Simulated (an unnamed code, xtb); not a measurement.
One start, two levels: BH2O3 (intended: SMILES [O]B(O)O), reference geometry (rough xTB geometry).

```xyz
6

O      0.5073     1.2199    -1.3211
B      0.1530     0.3699    -0.4036
O      1.0071    -0.6469    -0.0146
O     -1.0835     0.4562     0.2071
H      0.7498    -1.0979     0.7930
H     -1.3336    -0.3013     0.7392
```
Charge 0, spin multiplicity 2.

With GFN2-xTB (xtb 6.7.1) the first stationary point (minimum) lies 0.25 kcal/mol below the start; the intended bonds are there; point group C2v.

Task: What does B3LYP (VWN5)/def2-TZVP, unrestricted in the unnamed code give from the same start?

Result: The same connectivity: the first stationary point (minimum) lies 4.98 kcal/mol below the start; the intended bonds are there; slightly non-planar, keeping the C2 symmetry of the start within numerical precision.
Bonds (Å): O1–B2 1.379, B2–O3 1.367, B2–O4 1.367, O3–H5 0.961, O4–H6 0.961; angles (°): O1–B2–O3 115.8, O1–B2–O4 115.8, O3–B2–O4 128.3, B2–O3–H5 116.2, B2–O4–H6 116.2. GFN2-xTB: This xTB method has no spin polarisation; the multiplicity only sets the occupations.
B3LYP (VWN5): Another start of this set ends 4.84 kcal/mol lower at this level (same bonds; that end against this one: another conformation or arrangement; C2v).
B3LYP (VWN5): <S²> = 0.75. Bonds are judged by distance (1.2 times the sum of covalent radii, 1.32 for bridging hydrogen, 1.5 where pieces are held stiffly; atoms across a flat four-ring of two O, N, S or halogen bridges, and doubly bridged s-block atoms, are not joined).
